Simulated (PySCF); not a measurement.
Job file and geometry (Å, from GFN2-xTB) of an NMR shielding run on `[C@@H](C#[N+][GaH2-][CH2]C)(C)S`, C$_{5}$H$_{12}$GaNS, PySCF 2.14.0, density-fitted response routines, GIAO PBE0/pcSseg-1 NMR shielding, non-relativistic, gas phase; density fitting, a coarse starting grid and PySCF grid level 2 are the driver's defaults:

```
$ OMP_NUM_THREADS=1 python probes_run.py task.json out

{"job": {"kind": "nmr", "xc": "PBE0", "basis": "pcSseg-1"}, "charge": 0, "multiplicity": 1}
C     -4.070635     0.332284     0.243733
C     -2.853445    -0.569451    -0.021825
Ga    -1.107550     0.409846     0.222664
N      0.406455    -0.796255    -0.609200
C      1.543550    -0.665903    -0.721760
C      2.927900    -0.326173    -0.757060
C      3.572924    -0.528134     0.610388
S      2.938868     1.453971    -1.278608
H     -4.068982     0.689220     1.275498
H     -5.006098    -0.201901     0.067855
H     -4.047362     1.206149    -0.410899
H     -2.910592    -1.447322     0.638236
H     -2.924136    -0.961945    -1.047464
H     -0.705187     1.644382    -0.665780
H     -0.346824     0.501595     1.598965
H      3.462373    -0.858646    -1.547351
H      3.606833    -1.587406     0.856552
H      4.584879    -0.132317     0.594465
H      3.000912    -0.007552     1.376455
H      1.990970     1.856237    -0.427900
```

Problem. What does the program print?

Solution. 
```
coarse grid: 74416 points
cycle   1  E = -2574.4278855963  dE =  9.044e-02  |g| = 1.049e+00  |ddm| = 3.986e+00
cycle   2  E = -2574.2494382145  dE =  1.784e-01  |g| = 1.420e+00  |ddm| = 1.393e+00
cycle   3  E = -2574.5270651596  dE = -2.776e-01  |g| = 3.896e-01  |ddm| = 9.624e-01
cycle   4  E = -2574.5571134102  dE = -3.005e-02  |g| = 9.726e-02  |ddm| = 2.693e-01
cycle   5  E = -2574.5588133168  dE = -1.700e-03  |g| = 1.386e-02  |ddm| = 7.316e-02
cycle   6  E = -2574.5588588217  dE = -4.550e-05  |g| = 4.413e-03  |ddm| = 1.542e-02
cycle   7  E = -2574.5588633131  dE = -4.491e-06  |g| = 8.786e-04  |ddm| = 4.189e-03
final grid: 156536 points
cycle   8  E = -2574.5588038477  dE =  2.228e-08  |g| = 1.103e-03  |ddm| = 2.615e-03
cycle   9  E = -2574.5588034019  dE =  4.459e-07  |g| = 1.837e-03  |ddm| = 2.388e-03
cycle  10  E = -2574.5588040815  dE = -6.797e-07  |g| = 4.308e-04  |ddm| = 1.416e-03
cycle  11  E = -2574.5588041207  dE = -3.911e-08  |g| = 4.772e-05  |ddm| = 2.848e-04
cycle  12  E = -2574.5588041211  dE = -4.820e-10  |g| = 4.971e-06  |ddm| = 4.802e-05
converged SCF energy = -2574.5588041211

GIAO shielding tensors (ppm)
atom      isotropic    diamagn.    paramagn.     s11        s22        s33       span
  0 C      174.783     243.446     -68.663    167.173    169.712    187.464     20.291
  1 C      178.836     253.042     -74.207    167.922    176.114    192.472     24.550
  2 Ga    1456.570    2640.915   -1184.345   1376.827   1445.267   1547.616    170.788
  3 N        2.875     341.410    -338.535   -141.838   -101.820    252.282    394.120
  4 C       57.436     271.706    -214.270    -66.812    -55.566    294.686    361.497
  5 C      161.314     256.763     -95.449    151.712    163.972    168.259     16.547
  6 C      160.987     247.588     -86.601    138.828    157.380    186.754     47.927
  7 S      476.204    1056.816    -580.611    210.239    475.737    742.637    532.397
  8 H       30.661      28.300       2.361     25.708     29.210     37.064     11.356
  9 H       30.273      25.490       4.783     25.039     27.521     38.260     13.221
 10 H       30.536      28.438       2.097     25.359     29.600     36.648     11.289
 11 H       30.776      32.682      -1.906     25.602     29.922     36.804     11.202
 12 H       30.926      32.851      -1.925     25.708     30.247     36.824     11.116
 13 H       26.707      31.531      -4.824     20.102     24.828     35.191     15.089
 14 H       26.715      31.636      -4.921     20.017     24.510     35.618     15.600
 15 H       28.634      30.639      -2.005     24.639     25.641     35.622     10.982
 16 H       29.961      29.037       0.924     25.158     27.076     37.649     12.491
 17 H       29.989      28.149       1.839     25.497     27.910     36.559     11.063
 18 H       29.742      30.128      -0.386     26.041     29.489     33.696      7.655
 19 H       27.535      30.398      -2.864     21.298     26.967     34.339     13.041
```

Relativistic effects, spin–orbit coupling among them, are left out; they matter for Ga and for the light atoms bonded to it.

Size and cost of the density-fitted run: 227 basis functions, 92 s wall time on 1 thread of an Arm Neoverse N1, shared host; peak memory 0.96 GiB.
